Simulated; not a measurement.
The numbers below are computed, except where a source is named.
Species: Ga4+. Configuration: [Ne] 3s1.75 3p6 3d9.25 (fractional occupations, a model configuration). Code: a radial shooting solver on a logarithmic mesh with Libxc functionals. Model: Dirac Kohn-Sham, BLYP, spin-unpolarised, spherical densities, finite nucleus; open shells are shared between the two j in proportion to 2j + 1; Fermi nuclear charge, rms radius 3.9973 fm.

X-ray form factor f0, the Fourier transform of the density (f0(0) = 27):

sin(theta)/lambda (1/angstrom),f0 (electrons)
0.05,26.802
0.1,26.223
0.15,25.309
0.2,24.127
0.25,22.754
0.3,21.268
0.4,18.225
0.5,15.407
0.6,13.020
0.8,9.654
1,7.746
1.25,6.452
1.5,5.623
2,4.246

Timing: the run behind this took 0.11 s on one thread (processor not recorded).
